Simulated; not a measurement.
A set of 12 reactions (ligand exchange), with CCSD(T)/CBS values in kJ/mol:

| reaction | ΔE |
| --- | --- |
| `C=C([SiH3])[SiH2][SiH3]` + `OB(Cl)CF` → `FCB(Cl)O[SiH3]` + `C=C[SiH2][SiH3]` | -94.3 |
| `[CH3][AlH][S]C` + HBr → `[CH3][AlH][Br]` + CH₃SH | -58.6 |
| `[OH][Sn]([F])([F])[SiH3]` + `O[SiH](F)F` → `F[SiH](F)O[SiH3]` + `[OH][SnH]([F])[F]` | -58.8 |
| `B[SiH](F)OC` + `C[SeH]` → `CO[SiH](F)[Se]C` + BH₃ | -90.3 |
| `N#[C][GaH2]` + `CNC` → `C[N](C)[GaH2]` + `C#N` | -8.9 |
| `N[SiH2][SnH3]` + `NCN` → `NCN[SiH2]N` + `[SnH4]` | -40.2 |
| `[NH2][Hf]([OH])([F])[Cl]` + NH₃ → `[NH2][Hf]([NH2])([F])[Cl]` + H₂O | 67.8 |
| `C[C](=O)[InH2]` + H₂S → `[SH][InH2]` + `CC=O` | -126.2 |
| `[CH3][GaH][SiH3]` + `O[Si](O)(F)Cl` → `O[Si](F)(Cl)O[SiH3]` + `[CH3][GaH2]` | -83.8 |
| `CO[SiH](Cl)[GeH3]` + `C[SiH2]N` → `C[SiH2][NH][GeH3]` + `CO[SiH2]Cl` | -7.8 |
| `BN(C)[SiH2][SiH3]` + `O[Si](Cl)(Cl)Cl` → `[SiH3]O[Si](Cl)(Cl)Cl` + `BN(C)[SiH3]` | -104.9 |
| `O[SiH2]N[SiH2][AlH2]` + `N[SiH3]` → `O[SiH2]N[SiH3]` + `N[SiH2][AlH2]` | -0.6 |

Gas-phase electronic energies from the program, PBE0-D4/def2-TZVP geometries. CBS: MP2 limit from def2 TZ/QZ plus the TZ coupled-cluster correction, frozen cores. This one scheme is used for every species. DFT in def2-TZVPP. B3LYP here is the variant with VWN-RPA as its local correlation; programs differ in this. Elements past krypton have def2 core potentials. For Br, Ga, Ge, Hf, In, Se, Sn outer-core shells are correlated without core-valence functions, which leaves a few kJ/mol of doubt a bond. Scalar relativity is left out up to krypton. One conformer a species, not always the lowest.

(1) Give the mean, mean absolute and largest difference (level minus CCSD(T)/CBS, kJ/mol) for: PBE-D4, r2SCAN-D4, PBE0-D4, B2PLYP, PBE, r2SCAN, PBE0, B3LYP, MP2/def2-TZVPP, CCSD/def2-TZVPP, CCSD(T)/def2-TZVPP, SCS-MP2/def2-QZVPP, MP2/CBS(def2), CCSD/CBS(def2). (An estimate is asked.)

The largest T1 diagnostic in the set is 0.018, for `C[C](=O)[InH2]` (customary mark 0.02).

CCSD(T)/CBS is a level of theory with its own doubt, and the functionals carry their triple-zeta basis error, so these figures describe this set and don't rank the functionals.

Answers

(1) The program gave:
```csv
level,mean,mean absolute,largest
PBE-D4,11.9,12.1,28.9
r2SCAN-D4,3.2,3.5,9.3
PBE0-D4,7.4,7.6,19.4
B2PLYP,-0.9,3.7,5.9
PBE,12.4,12.4,28.6
r2SCAN,3.3,3.6,9.3
PBE0,7.8,8.6,19.4
B3LYP,2.0,4.4,13.7
MP2/def2-TZVPP,-3.5,4.1,-8.9
CCSD/def2-TZVPP,-1.4,4.2,-8.0
CCSD(T)/def2-TZVPP,-0.1,2.6,-6.3
SCS-MP2/def2-QZVPP,-5.3,6.4,-14.3
MP2/CBS(def2),-3.4,3.6,-12.0
CCSD/CBS(def2),-1.4,2.6,-4.5
```

Wall-clock times of runs on species here (2 to 15 atoms): PBE-D4/def2-TZVPP single point (48 runs), 0.2 to 8 s each on 2 to 4 threads, plus one NVIDIA H100 GPU for 4 of the runs; r2SCAN-D4/def2-TZVPP single point (48 runs), 0.45 to 14 s each on 2 to 4 threads, plus one NVIDIA H100 GPU for 4 of the runs; PBE0-D4/def2-TZVP relaxation (48 runs), 0.6 s to 4.1 min each on 2 to 4 threads, plus one NVIDIA H100 GPU for 6 of the runs; PBE0-D4/def2-TZVP vibrational analysis (38 runs), 0.8 s to 5.1 min each on 2 to 4 threads. They ran on various AMD EPYC, Arm Neoverse and Intel Xeon processors (where recorded). Some hosts and some GPUs were shared, so the times are rough. The program was a development build.
